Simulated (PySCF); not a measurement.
CH₆AlFO, neutral, multiplicity 1. Atoms are numbered in the order given.

```xyz
10

Al     0.9937     0.0956     0.5282
H      1.4326    -1.3925     0.8591
H      1.9849     1.2287     0.0105
F     -0.3215     0.6501     1.4441
C     -1.3561    -0.6897    -1.0935
O     -0.0330    -0.1177    -1.1609
H     -2.0198    -0.0527    -0.4927
H     -1.2432    -1.6639    -0.6017
H     -1.7463    -0.8349    -2.1105
H     -0.0316     0.7010    -1.6801
```

Geometry: B3LYP-D3(BJ)/def2-SVP.

Method: PBE0/def2-TZVP (PySCF).

ESP charges are fitted to the potential on shells at 1.4 to 2.0 van der Waals radii. Atomic charges (e):

```tsv
atom	IAO	ESP fit	meta-Löwdin	Löwdin	Mulliken
Al1	0.90	0.79	0.72	[?]	0.43
H2	-0.25	-0.27	-0.18	[?]	-0.15
H3	-0.25	-0.30	-0.19	[?]	-0.15
F4	-0.62	-0.44	-0.58	-0.09	-0.41
C5	-0.22	-0.16	-0.13	-0.30	-0.23
O6	-0.47	-0.47	-0.44	0.16	-0.32
H7	0.17	0.13	0.14	[?]	0.17
H8	0.18	0.16	0.15	[?]	0.16
H9	0.16	0.12	0.13	[?]	0.15
H10	0.39	0.45	0.38	0.22	0.35
```

Task: Some entries are withheld; supply them. (The exact figures need the calculation; the answer reports its results.)

Result: 
- Al1, Löwdin: -0.11
- H2, Löwdin: -0.13
- H3, Löwdin: -0.13
- H7, Löwdin: 0.12
- H8, Löwdin: 0.13
- H9, Löwdin: 0.11
